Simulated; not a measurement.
The numbers below are computed, except where a source is named.
Bk44+, configuration [Kr] 4d10 4f7. Code: a radial shooting solver on a logarithmic mesh with Libxc functionals. Model: scalar-relativistic Kohn-Sham, LDA (Slater exchange, VWN5 correlation), spin-polarised, spherical densities, finite nucleus; open shells are filled with parallel spins first (spin-orbit coupling, left out, can overturn this in heavy ions); Fermi nuclear charge, rms radius 5.82 fm (estimated from 0.836 A^(1/3) + 0.57 fm).

Unscreened Slater integrals over Kohn-Sham orbitals (eV). They are taken over the spin-up orbitals. Empty in this configuration: 5s.

integral    value
F0(4f,4f)  85.735
F2(4f,4f)  45.777
F4(4f,4f)  29.969
F6(4f,4f)  21.958
F0(4f,4d)  81.643
F2(4f,4d)  40.671
F4(4f,4d)  26.404
G1(4f,4d)  41.678
G3(4f,4d)  28.774
G5(4f,4d)  21.147
F0(4f,4p)  82.074
F2(4f,4p)  41.449
G2(4f,4p)  32.979
G4(4f,4p)  24.185
F0(4f,4s)  85.194
G3(4f,4s)  30.598
F0(4f,5s)  56.901
G3(4f,5s)  6.1917
F0(4d,4d)  79.451
F2(4d,4d)  40.466
F4(4d,4d)  27.504
F0(4d,4p)  79.749
F2(4d,4p)  40.832
G1(4d,4p)  51.034
G3(4d,4p)  32.577
F0(4d,4s)  82.335
G2(4d,4s)  40.952
F0(4d,5s)  56.144
G2(4d,5s)  6.8472
F0(4p,4p)  80.260
F2(4p,4p)  41.741
F0(4p,4s)  82.832
G1(4p,4s)  55.171
F0(4p,5s)  56.279
G1(4p,5s)  5.8966
F0(4s,4s)  85.801
F0(4s,5s)  57.085
G0(4s,5s)  4.2246
F0(5s,5s)  47.502

Derived for the open shells (J is the average intra-shell exchange parameter used in DFT+U). 4f: F4/F2 = 0.655, F6/F2 = 0.480, J = (286 F2 + 195 F4 + 250 F6)/6435 = 3.796 eV.

Cost: the calculation behind this needed 0.22 s of wall time on one thread (processor not recorded).
